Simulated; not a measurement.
Q: These are the eigenvalues of the occupied orbitals of an atom or ion with whole-number occupations (hartree). Method: scalar-relativistic Kohn-Sham, LDA (Slater exchange, VWN5 correlation), spin-polarised, spherical densities, point nucleus; computed with a radial shooting solver on a logarithmic mesh with Libxc functionals.

1s down: -4151.852
1s up: -4151.852
2s up: -773.2970
2s down: -773.2967
2p up: -644.7273
2p down: -644.7271
3s up: -194.6701
3s down: -194.6646
3p up: -158.9019
3p down: -158.8963
3d up: -127.3997
3d down: -127.3952
4s up: -49.39601
4s down: -49.39182
4p up: -37.71087
4p down: -37.70703
4d up: -25.79964
4d down: -25.79548
4f up: -13.10007
4f down: -13.09416
5s up: -11.10670
5s down: -11.08680
5p up: -7.51346
5p down: -7.48737
5d up: -3.70540
5d down: -3.67219
6s up: -1.97335
6s down: -1.93538
6p up: -1.10659
6p down: -1.07569
5f up: -0.37197
7s up: -0.36954
7s down: -0.36188

Which element is it, and in what charge state? The configuration may be excited. Open shells, if any, are filled with parallel spins first.

A: Z = 91, protactinium, charge +1: Pa+ in [Rn] 5f2 7s2. The list shows which subshells hold electrons but not how many an open one holds; the 1s level, -4151.9 hartree, gives Z - s = 91.1 by -(Z - s)^2/2, which with screening and relativity narrows Z to a few neighbours, and the depths of the outer levels then fix element, charge and occupations together.

The calculation behind this took 0.38 s (wall time) on one thread (processor not recorded).
